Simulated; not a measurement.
Calculated with a radial shooting solver on a logarithmic mesh with Libxc functionals: scalar-relativistic Kohn-Sham, BLYP, spin-polarised, spherical densities, finite nucleus; open shells are filled with parallel spins first (spin-orbit coupling, left out, can overturn this in heavy ions); Fermi nuclear charge, rms radius of each element as measured or else 0.836 A^(1/3) + 0.57 fm. Each species is in its NIST ground configuration. Rank Rf, Sg, Bh, Db, Hs by radius at which the density is 0.001 e/bohr^3 (bohr), largest first.

Answer. Rf 4.98, Db 4.90, Sg 4.80, Bh 4.71, Hs 4.64.

Time and hardware: 10 timed runs behind this took 0.34 to 0.37 s of wall time each (median 0.35 s), on one thread (processor not recorded).
